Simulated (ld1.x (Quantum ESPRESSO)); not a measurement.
Results of a calculation; reference values are marked as such.
**Pseudopotentials across the periodic table**

Generated with ld1.x 7.5 (TM, RRKJ, ultrasoft, PAW), atompaw 4.2 or ONCVPSP 4.0.1. The cutoff is in Ry: for ld1.x and atompaw files where the sum of valence levels is converged to 10 mRy in a Bessel basis, for ONCV files where the hardest occupied wave has 1 mHa per electron of residual kinetic energy. The error is the largest all-electron minus pseudo excitation energy over each file’s own test configurations (ionisations up to +4, promotions, holes and added fractions of an electron), all of which were solved. The labels leave out finer settings (local radius, basis sizes, second energies), which also bear on the numbers. Spin-polarised tests are not counted. The rows are a selection from randomly drawn settings: files with unsolved tests, undetermined cutoffs or missed reference levels are left out.

A true bound ghost makes a file unfit for plane-wave use even where its test errors are small: the radial tests pick states by their node count and pass the ghost by.

| element | potential | cutoff (Ry) | largest error (meV) | bound ghosts |
| --- | --- | --- | --- | --- |
| O | RRKJ, revPBE, scalar-relativistic, rc 0.65/1.60 (sp), local s, core correction yes, reference 2s2 2p3 | 160 | +2918 | none |
| Ga | ultrasoft, PBE, scalar-relativistic, rc 1.95/2.45/2.46 (spd), local smoothed, core correction yes, reference 4s2 4p1 | 6 | -187 | none |
| Se | TM, PBEsol, fully relativistic, rc 1.10/1.85/1.95 (spd), local s, core correction no, reference 4s2 4p2 | 100 | +61 | d5/2, d3/2, p3/2, p1/2 |
| At | PAW, PW91, scalar-relativistic, rc 1.75/2.55/1.00 (spd), local smoothed, core correction yes, reference 5d10 6s1.5 6p5.5 | 110 | -50 | s |
| Fr | TM semilocal, PBE, scalar-relativistic, rc 5.62/4.10/4.25/4.25 (spdf), local d, core correction yes, reference 7s1 7p0 | 6 | -8.3 | none |
| Md | TM, revPBE, fully relativistic, rc 1.90/2.50/2.00/1.15 (spdf), local d, core correction yes, reference 5f12 6s2 6p6 6d0 7s0 7p0 | 200 | +1153 | none |

**Question.** Fill in the row for Np: TM, LDA (PZ), scalar-relativistic, rc 2.45/4.20/2.06/1.25 (spdf), local s, core correction no, reference 5f4 6d1 7s1.75 7p0.25.

**Answer.** cutoff 140 Ry, largest error +270 meV, bound ghosts: none.

**Question.** Fill in the row for B: RRKJ, LDA (PZ), scalar-relativistic, rc 1.20/2.75 (sp), local p, core correction yes, reference 2s1.75 2p1.25.

**Answer.** cutoff 40 Ry, largest error +214 meV, bound ghosts: none.

Cost: 8 timed runs behind this took 0.6 to 4.2 s of wall time each (median 1.7 s), on one thread (processor not recorded).
